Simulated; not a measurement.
Neutral arsenic, 33 electrons, occupied as [Ar] 3d10 4s2 4p3. Method: non-relativistic Kohn-Sham, exchange-only B88, spin-polarised, spherical densities, point nucleus; open shells are filled with parallel spins first; computed with a radial shooting solver on a logarithmic mesh with Libxc functionals.

X-ray form factor f0, the Fourier transform of the density (f0(0) = 33):

| sin(theta)/lambda (1/angstrom) | f0 (electrons) |
|---|---|
| 0.05 | 32.267 |
| 0.1 | 30.457 |
| 0.15 | 28.280 |
| 0.2 | 26.193 |
| 0.25 | 24.324 |
| 0.3 | 22.644 |
| 0.4 | 19.627 |
| 0.5 | 16.893 |
| 0.6 | 14.453 |
| 0.8 | 10.687 |
| 1 | 8.355 |
| 1.25 | 6.764 |
| 1.5 | 5.857 |
| 2 | 4.538 |

Time and hardware: the calculation behind this took 0.17 s on one thread (processor not recorded).
